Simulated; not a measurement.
Reactions of CH₆ClFGeSi, SMILES `[CH3][Ge]([F])([SiH3])[Cl]`.

Program: an electronic-structure code. Geometries: PBE0-D4/def2-TZVP. ΔE: electronic, gas phase. CCSD(T)/CBS is the MP2 limit (def2-TZVPP, def2-QZVPP) plus CCSD(T) − MP2 in def2-TZVPP, frozen cores. This one scheme is used for every species, atoms too. DFT in def2-TZVPP. No spin–orbit coupling; open shells (•) take unrestricted orbitals. Spin–orbit coupling would lower the free atoms: a little for C, Cl, F, Si; clearly for Ge. Bonds to Ga, Ge are less sure, by a few kJ/mol each and by 10 to 20 or more in all where they break to atoms, as the def2 sets lack core-valence functions. Scalar relativity is left out up to krypton. One conformer a species, not always the lowest.

```
                                                                                        reaction  PBE-D4 (kJ/mol)  ωB97X-V (kJ/mol)  CCSD(T)/CBS(def2) (kJ/mol)
                         `[CH3][Ge]([F])([SiH3])[Cl]` + CH₄ → `[CH3][Ge]([CH3])([F])[Cl]` + SiH₄               30                16                          16
                   `[CH3][Ge]([F])([SiH3])[Cl]` + `BCBF` → `[CH3][Ge]([F])([F])[SiH3]` + `BCBCl`               58                58                          59
     `[CH3][Ge]([F])([SiH3])[Cl]` + `F[SiH](F)F` → `F[SiH](F)[SiH3]` + `[CH3][Ge]([F])([F])[Cl]`              105               107                         121
                  `[CH3][Ge]([F])([SiH3])[Cl]` + `CNBF` → `CNB(F)[SiH3]` + `[CH3][GeH]([F])[Cl]`               40                38                          41
`[CH3][Ge]([F])([SiH3])[Cl]` + `O[CH2][GaH2]` → `[CH3][Ge]([OH])([F])[Cl]` + `[SiH3][CH2][GaH2]`             -144              -158                        -166
                                `[CH3][Ge]([F])([SiH3])[Cl]` + H₂ → `[CH3][GeH]([F])[Cl]` + SiH₄               10                -6                          -2
`[CH3][Ge]([F])([SiH3])[Cl]` + `C=C[Si](N)(O)F` → `C=C[Si](N)(F)O[SiH3]` + `[CH3][GeH]([F])[Cl]`              -60               -85                         -86
                          `[CH3][Ge]([F])([SiH3])[Cl]` + H–F → `[CH3][Ge]([F])([F])[SiH3]` + HCl               13                 6                          14
                                 `[CH3][Ge]([F])([SiH3])[Cl]` → C• + Cl• + F• + Ge• + 6 H• + Si•             3650              3658                        3645
                          `[CH3][Ge]([F])([SiH3])[Cl]` + H₂O → `[CH3][Ge]([OH])([F])[Cl]` + SiH₄              -20               -39                         -31
```

Largest T1 diagnostic: 0.013, for `CNB(F)[SiH3]`.

Wall times of runs on species here (2 to 15 atoms): CCSD(T)/def2-QZVPP single point (7 runs), 0.15 to 12 s each on 2 threads, plus one NVIDIA H100 GPU for one of the runs; PBE0-D4/def2-TZVPP single point (22 runs), 0.05 to 12 s each on 2 to 4 threads, plus one NVIDIA H100 GPU for 2 of the runs; MP2/def2-QZVPP single point (15 runs), 3 to 34 s each on 2 to 4 threads, plus one NVIDIA H100 GPU for 5 of the runs; PBE0-D4/def2-TZVP vibrational analysis (18 runs), 0.15 s to 3.8 min each on 2 to 4 threads, plus one NVIDIA H100 GPU for 2 of the runs. They ran on various AMD EPYC, Arm Neoverse and Intel Xeon processors (where recorded). Some hosts and some GPUs were shared, and the program was a development build.
